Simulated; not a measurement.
The numbers below are computed, except where a source is named.
Effect of the nuclear size on the protactinium ion Pa2+, [Rn] 5f2 6d1. Level of theory: Dirac Kohn-Sham, LDA (Slater exchange, Perdew-Wang correlation), spin-unpolarised, spherical densities, finite nucleus; open shells fill j = l - 1/2 first; Fermi nuclear charge, rms radius 5.6995 fm (a radial shooting solver on a logarithmic mesh with Libxc functionals). The rms radius is varied about that value; shifts are against it.

| rms radius (fm) | total energy shift (eV) | density at nucleus (e/bohr^3) | 1s1/2 shift (meV) | 2s1/2 shift (meV) | 6s1/2 shift (meV) | 6p1/2 shift (meV) | 7s1/2 (empty) shift (meV) | 6d3/2 shift (meV) | 7p1/2 (empty) shift (meV) |
|---|---|---|---|---|---|---|---|---|---|
| 4.799 | -95.0 | 6.264e+06 | -36900 | -6150 | -19.0 | -0.436 | -3.29 | 0.308 | -0.221 |
| 5.1979 | -53.8 | 5.995e+06 | -20900 | -3490 | -10.7 | -0.248 | -1.86 | 0.174 | -0.125 |
| 5.6995 | 0 | 5.698e+06 | 0.000 | 0.000 | 0.000 | 0.000 | 0.000 | 0.000 | 0.000 |
| 6.07 | 41.2 | 5.503e+06 | 16000 | 2670 | 8.21 | 0.191 | 1.42 | -0.133 | 0.096 |
| 6.8394 | 130 | 5.152e+06 | 50700 | 8430 | 26.0 | 0.610 | 4.51 | -0.423 | 0.305 |

Slopes of the eigenvalues against <r^2> in GHz/fm^2, as finite differences over the two radii next to the reference (eigenvalue slopes, not the field-shift constants of lines): 1s1/2 909000, 2s1/2 151000, 6s1/2 466, 6p1/2 10.8, 7s1/2 (empty) 80.9, 6d3/2 -7.58, 7p1/2 (empty) 5.45.

Cost: 5 timed runs behind this took 0.17 s of wall time each, on one thread (processor not recorded).
